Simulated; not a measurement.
Values are calculated unless marked as measured or tabulated.
All-electron atom: Hs II in [Rn] 5f14 6d5 7s2. Code: a radial shooting solver on a logarithmic mesh with Libxc functionals. Model: scalar-relativistic Kohn-Sham, r2SCAN, spin-polarised, spherical densities, finite nucleus; open shells are filled with parallel spins first (spin-orbit coupling, left out, can overturn this in heavy ions); meta-GGA in the generalised Kohn-Sham scheme; Fermi nuclear charge, rms radius 5.97 fm (estimated from 0.836 A^(1/3) + 0.57 fm).

Local quantities along the radius. ELF = 1/(1 + alpha^2) is the electron localisation function; alpha = (tau - tau_W)/tau_unif compares the Pauli kinetic energy density with that of the uniform gas (summed over spins). tau is taken from the large components.

r (bohr)     ELF    alpha
0.0008829  1.000  0.01682
0.001226   1.000  0.02180
0.001688   0.999  0.02959
0.002324   0.998  0.04302
0.003201   0.995  0.06832
0.004444   0.985   0.1233
0.00612    0.941   0.2500
0.008427   0.761   0.5600
0.01161    0.433    1.145
0.01598    0.346    1.375
0.02219    0.580   0.8513
0.03055    0.751   0.5751
0.04208    0.618   0.7854
0.05794    0.349    1.367
0.08044    0.579   0.8535
0.1108     0.667   0.7074
0.1525     0.338    1.401
0.2101     0.611   0.7974
0.2893     0.636   0.7565
0.4016     0.292    1.558
0.5531     0.639   0.7509
0.7616     0.525   0.9519
1.049      0.473    1.056
1.456      0.518   0.9645
2.005      0.461    1.082
2.761      0.478    1.044
3.803      0.316    1.470
5.237      0.059    3.983
7.27       0.002    24.66

On this mesh the ELF has minima near r = 0.014, 0.058, 0.15, 0.40, 0.89 bohr, which separate the shells, and maxima near 0.031 (0.75), 0.094 (0.69), 0.25 (0.71), 0.55 (0.64), 1.5 (0.52), 2.8 (0.48).

Self-consistent cycle (total energy in hartree, residual of the potential): 1: -42515.04140, 2e+01; 2: -42528.27618, 1e+01; 3: -42530.36744, 2e+00; 4: -42530.22179, 2e-01; 5: -42530.33344, 2e-01; 6: -42530.34068, 9e-03; 7: -42530.34352, 1e-03; 8: -42530.34347, 4e-04; 9: -42530.34348, 4e-05; 10: -42530.34348, 2e-05; 11: -42530.34348, 7e-06.

Timing: the calculation behind this took 0.47 s on one thread of Arm Neoverse N1. The host was shared with other jobs.
